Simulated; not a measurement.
The numbers below are computed, except where a source is named.
All-electron atom: Os12+ in [Kr] 4d10 4f14 5s2 5p2. Level of theory: scalar-relativistic Kohn-Sham, B86b exchange with PBE correlation, spin-polarised, spherical densities, point nucleus; open shells are filled with parallel spins first (spin-orbit coupling, left out, can overturn this in heavy ions) (a radial shooting solver on a logarithmic mesh with Libxc functionals).

Unscreened Slater integrals over Kohn-Sham orbitals (hartree). They are taken over the spin-up orbitals.

F0(5p,5p): 0.86717
F2(5p,5p): 0.47425
F0(5p,4f): 1.0484
F2(5p,4f): 0.35216
G2(5p,4f): 0.13953
G4(5p,4f): 0.11922
F0(5p,5s): 0.90676
G1(5p,5s): 0.61629
F0(5p,4d): 1.0656
F2(5p,4d): 0.33135
G1(5p,4d): 0.094408
G3(5p,4d): 0.094306
F0(4f,4f): 1.7040
F2(4f,4f): 0.84418
F4(4f,4f): 0.53692
F6(4f,4f): 0.38840
F0(4f,5s): 1.1330
G3(4f,5s): 0.16717
F0(4f,4d): 1.7649
F2(4f,4d): 0.86962
F4(4f,4d): 0.56076
G1(4f,4d): 1.0035
G3(4f,4d): 0.64472
G5(4f,4d): 0.45992
F0(5s,5s): 0.95508
F0(5s,4d): 1.1545
G2(5s,4d): 0.12896
F0(4d,4d): 1.8479
F2(4d,4d): 0.94073
F4(4d,4d): 0.63122

Derived for the open shells (J is the average intra-shell exchange parameter used in DFT+U). 5p: J = F2/5 = 0.09485 hartree.

Run time: the calculation behind this took 0.21 s of wall time on one thread (processor not recorded).
